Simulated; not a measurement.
Mulliken charges of `F/C=C(/F)C(F)=C(F)F` from r2SCAN/def2-TZVPP (PBE0-D4/def2-TZVP geometry).

```json
{"atom": "F1", "x (Å)": "0.388", "y (Å)": "1.999", "z (Å)": "0.421", "charge (e)": "-0.182"}
{"atom": "C2", "x (Å)": "-0.217", "y (Å)": "1.495", "z (Å)": "-0.648", "charge (e)": "0.082"}
{"atom": "C3", "x (Å)": "-0.566", "y (Å)": "0.216", "z (Å)": "-0.711", "charge (e)": "0.157"}
{"atom": "F4", "x (Å)": "-1.226", "y (Å)": "-0.204", "z (Å)": "-1.800", "charge (e)": "-0.190"}
{"atom": "C5", "x (Å)": "-0.324", "y (Å)": "-0.810", "z (Å)": "0.280", "charge (e)": "0.113"}
{"atom": "F6", "x (Å)": "-1.368", "y (Å)": "-1.587", "z (Å)": "0.595", "charge (e)": "-0.184"}
{"atom": "C7", "x (Å)": "0.838", "y (Å)": "-1.038", "z (Å)": "0.883", "charge (e)": "0.372"}
{"atom": "F8", "x (Å)": "1.938", "y (Å)": "-0.385", "z (Å)": "0.624", "charge (e)": "-0.142"}
{"atom": "F9", "x (Å)": "1.010", "y (Å)": "-1.942", "z (Å)": "1.807", "charge (e)": "-0.142"}
{"atom": "H10", "x (Å)": "-0.390", "y (Å)": "2.203", "z (Å)": "-1.448", "charge (e)": "0.114"}
```

Task: By hand: the dipole of these point charges (1 e Å = 4.8032 D).

Result: Σ q r = (0.119, 0.227, -0.159) e Å, of length 0.302 e Å = 1.45 D.

Task: How does the dipole of the full density compare? (Best estimate.)

Result: The calculation gave: (0.108, 0.208, -0.105) e Å, 1.23 D; the point charges give 1.18 times that, at 8° from its direction.

Point charges leave out the atoms' own dipoles, such as those of lone pairs, and Mulliken's split depends on the basis, so the two needn't agree.

Wall times of runs on this molecule (10 atoms): PBE0-D4/def2-TZVPP single point, 4.8 s; PBE0-D4/def2-TZVP relaxation, 67 s; PBE0-D4/def2-TZVP vibrational analysis, 4.8 min. They ran on 4 threads of Arm Neoverse V1. The hosts were shared, and the program was a development build.
